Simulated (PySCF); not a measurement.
# Adding and removing an electron: NaAt

PBE; basis Na aug-cc-pVDZ, At aug-cc-pVDZ-PP with ECP60; scalar-relativistic core potentials; PySCF 2.14. Neutral (UKS): singlet (closed shell), Re = 2.828 Å, ωe = 225 cm⁻¹, De = 2.98 eV, HOMO -4.72 eV, LUMO -2.45 eV.

NaAt⁺ (UKS): doublet (π ↑), Re = 3.205 Å, ωe = 129 cm⁻¹. The energies at the minima are -424.75128 hartree for NaAt and -424.46581 for NaAt⁺.

**Question.** Work out the adiabatic ionisation energy, without and with harmonic zero-point energies (1 hartree = 27.2114 eV, 1 eV = 8065.5 cm⁻¹), and the change of the bond length.

**Answer.** At PBE: 0.28547 hartree = 7.768 eV between the minima; the zero-point term (129.0 − 225.0)/2 cm⁻¹ = -0.006 eV makes it 7.762 eV. Re changes by +37.7 pm against the neutral. Minus the HOMO energy is 4.72 eV, -3.05 eV from the value between the minima; self-interaction puts the Kohn–Sham level too high, less so with exact exchange. The electron leaves a π orbital, and the ion is left as a loose complex of an ion and an atom.

NaAt⁻ (UKS): doublet (σ ↑), Re = 3.062 Å, ωe = 151 cm⁻¹. The energies at the minima are -424.75128 hartree for NaAt and -424.78844 for NaAt⁻.

**Question.** Work out the adiabatic electron affinity, without and with harmonic zero-point energies (1 hartree = 27.2114 eV, 1 eV = 8065.5 cm⁻¹), and the change of the bond length.

**Answer.** At PBE: 0.03716 hartree = 1.011 eV between the minima; the zero-point term (225.0 − 151.0)/2 cm⁻¹ = +0.005 eV makes it 1.016 eV. Re changes by +23.4 pm against the neutral. The electron enters a σ orbital; in so polar a molecule the change of length follows mostly from the change of the ionic charges.

These are scalar-relativistic numbers at best; spin–orbit coupling would shift them, the dissociation energy most. Counting both spins, an empty level lies below a filled one in some of these solutions, because spin and occupation are held. The highest Kohn–Sham level is positive in this anion. Much of that is self-interaction error, but it also means that the finite basis helps to hold the extra electron. States were picked by a PBE0 search and need not be the measured ground states.
